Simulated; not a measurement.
Reactions of C$_{2}$H$_{6}$Cl$_{2}$Si (`ClC[SiH2]CCl`).

Computed with an electronic-structure code on PBE0-D4/def2-TZVP structures; ΔE is electronic, products minus reactants. CCSD(T)/CBS is the MP2 limit (def2-TZVPP, def2-QZVPP) plus CCSD(T) − MP2 in def2-TZVPP, frozen cores. This one scheme is used for every species. Triplets are unrestricted, without spin–orbit coupling. def2 core potentials past Kr. For Sb outer-core shells are correlated without core-valence functions, which leaves a few kJ/mol of doubt a bond. Each species was taken in one conformer, which may not be the lowest.

Order these by ΔE at CCSD(T)/CBS, lowest first. (An estimate is asked.)
A. `ClC[SiH2]CCl` + H₂ → `C[SiH2]CCl` + HCl
B. `ClC[SiH2]CCl` → `ClC[SiH2]Cl` + `[CH2]` (triplet)
C. `ClC[SiH2]CCl` → `CC[SiH](Cl)Cl`
D. `ClC[SiH2]CCl` + `O[SiH2][Si](O)(F)F` → `O[SiH2][SiH2]CCl` + `O[Si](F)(F)CCl`
E. `ClC[SiH2]CCl` + PH₃ → `P[SiH2]CCl` + `CCl`
F. `ClC[SiH2]CCl` + H–F → `FC[SiH2]CCl` + HCl
G. `ClC[SiH2]CCl` + `OC[SiH](O)F` → `OC[SiH2]CCl` + `O[SiH](F)CCl`
H. `ClC[SiH2]CCl` + `[SbH3]` → `ClC[SiH2][SbH2]` + `CCl`

C (-301.8 kJ/mol), A (-93.5 kJ/mol), H (-42.3 kJ/mol), E (-26.0 kJ/mol), D (-10.4 kJ/mol), G (+2.0 kJ/mol), F (+47.0 kJ/mol), B (+306.2 kJ/mol).

Largest T1 diagnostic: 0.014, for `[SbH3]`.

Wall-clock times of runs on species here: CCSD(T)/def2-TZVPP single point (20 runs), 0.1 s to 7 min each. They ran on 2 to 4 threads of various AMD EPYC, Arm Neoverse and Intel Xeon processors (where recorded), plus one NVIDIA H100 GPU for one of the runs. Some shared hosts and GPUs; development build.
